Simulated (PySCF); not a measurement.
Ranking problems on computed properties.

All species are isolated and taken at one optimised geometry, non-relativistic unless stated; the electronic structure was computed with PySCF and density fitting.

Dipoles, sizes and rotational constants follow the conformer. The torsions of the flexible species, by atom-mapped SMILES:
- `[OH:1][Si@:2]1([c:3]2[cH:4][cH:5][cH:6][s:7]2)[CH:8]=[CH:9][O:10]1`: O1–Si2–C3–C4 155°, H–O1–Si2–C3 -165°
- `[CH3:1][O:2]/[C:3]([CH3:4])=[C:5](/[CH:6]=[O:7])[CH2:8][SiH2:9][Cl:10]`: C1–O2–C3–C4 13°, C3–C5–C6–O7 -177°, C3–C5–C8–Si9 51°, C5–C8–Si9–Cl10 21°
- `[NH2:1][CH2:2][C@@H:3]1[CH2:4][CH2:5][C@@H:6]1[NH:7][SiH2:8][F:9]`: N1–C2–C3–C4 54°, C5–C6–N7–Si8 93°, C6–N7–Si8–F9 48°, H–N1–C2–C3 177°, H–N1–C2–C3 -64°
- `[CH3:1][C:2](=[O:3])/[C:4](=[CH:5]/[O:6][SiH3:7])[C@@H:8]([CH3:9])[Cl:10]`: C1–C2–C4–C5 -3°, C4–C5–O6–Si7 -157°, C2–C4–C8–C9 117°
- `[CH3:1][C:2]([CH3:3])=[C:4]([CH:5]=[O:6])[O:7][CH2:8][SiH2:9][Cl:10]`: C2–C4–C5–O6 -6°, C2–C4–O7–C8 111°, C4–O7–C8–Si9 -176°, O7–C8–Si9–Cl10 67°
- `[CH3:1][CH2:2][Si@H:3]([NH2+:4])[CH:5]1[CH2:6][CH2:7]1`: C1–C2–Si3–N4 -64°, C2–Si3–C5–C6 157°, H–N4–Si3–C2 114°, H–N4–Si3–C2 -66°
- `[CH3:1][C:2](/[CH:3]=[N:4]\[SiH3:5])=[CH:6]/[CH:7]=[O:8]`: C1–C2–C3–N4 120°, C2–C6–C7–O8 177°
- `[CH3:1][C:2](/[CH:3]=[N:4]/[SiH3:5])=[CH:6]\[CH:7]=[O:8]`: C1–C2–C3–N4 177°, C2–C6–C7–O8 2°
- `[CH3:1][C:2](=[O:3])[C@@H:4]1[CH2:5][C@@:6]1([Cl:7])[CH2:8][O:9][SiH3:10]`: C1–C2–C4–C5 179°, C5–C6–C8–O9 129°, C6–C8–O9–Si10 164°

The conformers of `N#C[C@@H]1C[SiH2]CCO1` aren't listed.

**Question.** Rank by HOMO energy, lowest first (PBE0/pcSseg-1 at GFN2-xTB geometries).
A. `CO/C(C)=C(\C[SiH2]Cl)C=O`
B. `[C@@H](C)(/C(C(C)=O)=C\O[SiH3])Cl`
C. `N#C[C@@H]1C[SiH2]CCO1`
D. `C(=C(C=O)OC[SiH2]Cl)(C)C`
E. `F[SiH2]N[C@H]1CC[C@H]1CN`
F. `c1cc([Si@]2(O)OC=C2)sc1`

**Answer.** C (-8.08 eV), B (-7.27 eV), D (-7.14 eV), A (-6.79 eV), F (-6.64 eV), E (-6.51 eV).

**Question.** Give the two extremes of that set in hartree.

**Answer.** `N#C[C@@H]1C[SiH2]CCO1`: -0.297 Eh; `NC[C@@H]1CC[C@@H]1N[SiH2]F`: -0.239 Eh.

**Question.** Rank by smallest rotational constant, lowest first (GFN2-xTB).
A. `C([SiH2]Cl)OC(C=O)=C(C)C`
B. `CC(=O)/C(=C/O[SiH3])[C@@H](C)Cl`
C. `CC(/C=N\[SiH3])=C/C=O`
D. `O[Si@]1(C2=CC=CS2)C=CO1`
E. `CC[Si@H]([NH2+])C1CC1` [radical]
F. `NC[C@@H]1CC[C@@H]1N[SiH2]F`

**Answer.** A (0.388 GHz), B (0.507 GHz), D (0.581 GHz), F (0.698 GHz), C (0.889 GHz), E (1.046 GHz).

**Question.** By how much do the two ends of that ranking differ?

**Answer.** By 0.658 GHz, between `CC[Si@H]([NH2+])C1CC1` [charge +1 and doublet state] and `CC(C)=C(C=O)OC[SiH2]Cl`.

**Question.** Rank by dipole moment, lowest first (PBE0/pcSseg-1 at GFN2-xTB geometries).
A. `C(=C\O[SiH3])(/C(=O)C)[C@@H](C)Cl`
B. `CC(C)=C(C=O)OC[SiH2]Cl`
C. `CC(/C=N/[SiH3])=C\C=O`
D. `CO/C(C)=C(/C=O)C[SiH2]Cl`

**Answer.** B (1.70 D), C (2.46 D), A (4.98 D), D (5.71 D).

**Question.** Rank by HOMO–LUMO gap, lowest first (PBE0/pcSseg-1 at GFN2-xTB geometries).
A. `NC[C@@H]1CC[C@@H]1N[SiH2]F`
B. `O[Si@]1(c2cccs2)C=CO1`
C. `CC(/C=N/[SiH3])=C\C=O`
D. `O=C/C(=C(/OC)C)C[SiH2]Cl`
E. `N#C[C@@H]1C[SiH2]CCO1`
F. `CC(=O)[C@@H]1C[C@@]1(Cl)CO[SiH3]`

**Answer.** C (4.59 eV), D (5.53 eV), B (5.68 eV), F (6.80 eV), A (7.48 eV), E (8.39 eV).

Run times: 10 timed runs behind this (inputs of 16 to 22 atoms) took 50 s to 2.8 min of wall time each (median 74 s), on one thread of various Arm Neoverse and Intel Xeon processors. The hosts were shared with other jobs.
